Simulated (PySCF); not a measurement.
Ligand exchange on a metal centre used in film growth or etching (Zn F-N(CH3)2). Gas-phase values, no solvent. One relaxed conformer stands for each flexible species; it need not be the lowest.

Calculation: B3LYP-D3(BJ)/def2-TZVP // TPSS-D3(BJ)/def2-SVP run with PySCF. B3LYP has the VWN-RPA correlation part, as in Gaussian. 

```json
[
 {"species": "0 of 2 F replaced by N(CH3)2 ([Zn(F)2])", "LUMO (eV)": "-2.41", "HOMO–LUMO gap (eV)": "7.88", "charge on the central atom (meta-Löwdin) (e)": "1.43"},
 {"species": "1 of 2 F replaced by N(CH3)2 ([Zn(F)(N(CH3)2)])", "LUMO (eV)": "-1.31", "HOMO–LUMO gap (eV)": "4.72", "charge on the central atom (meta-Löwdin) (e)": "1.25"},
 {"species": "2 of 2 F replaced by N(CH3)2 ([Zn(N(CH3)2)2])", "LUMO (eV)": "-0.53", "HOMO–LUMO gap (eV)": "5.00", "charge on the central atom (meta-Löwdin) (e)": "1.12"}
]
```
